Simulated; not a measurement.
Ideal-gas functions of `[OH][In]([F])[Br]` at 400 K and 1 bar, from a frequency run at PBE0-D4/def2-TZVP.

Molar mass 230.73 g/mol, point group Cs (symmetry number 1), electronic degeneracy 1, moments of inertia 100.709, 402.684, 503.393 u Å². Harmonic wavenumbers (cm⁻¹, unscaled): 86, 123, 127, 262, 303, 607, 631, 854, 3877.

Use S(trans) = R[1.5 ln M + 2.5 ln T − 1.1517]; rotational temperatures θ = 24.2544 K / I; S(rot) = R[ln(√π/σ · √(T³/θAθBθC)) + 1.5]; for each mode x = 1.438777 ν̃/T, S = R[x/(eˣ − 1) − ln(1 − e⁻ˣ)] and H = RT x/(eˣ − 1); 1 cm⁻¹ = 0.0119627 kJ/mol; R = 8.31446 J/(mol·K).

Q: By hand: the entropy, in J/(mol·K).

A: Translation 182.8. Rotation: θ = 0.2408, 0.0602, 0.0482 K, giving 122.2. Vibration, mode by mode: 18.10, 15.16, 14.90, 9.11, 8.00, 3.30, 3.08, 1.64, 0.00, in all 73.3. Electronic 0.0. Sum 378.3 J/(mol·K).

Q: By hand: H − E and G − E in kJ/mol, counted from the electronic energy.

A: Zero-point energy ½ × 6870 × 0.0119627 = 41.1; thermal vibration 14.2; translation, rotation and pV give 4 RT = 13.3. H − E = 68.6 kJ/mol, and G − E = 68.6 − 400 × 378.3/1000 = -82.7 kJ/mol.

Vibration gives 19 % of the entropy, 48.2 J/(mol·K) of it from the modes under 150 cm⁻¹: soft modes count most, and the harmonic formula is weakest for them. The sum counts one conformer and one mirror image; others add a mixing term.

Wall-clock times of runs on this molecule (5 atoms): PBE0-D4/def2-TZVP relaxation, 13 s; PBE0-D4/def2-TZVP vibrational analysis, 43 s. They ran on 2 threads (processor not recorded). The program was a development build.
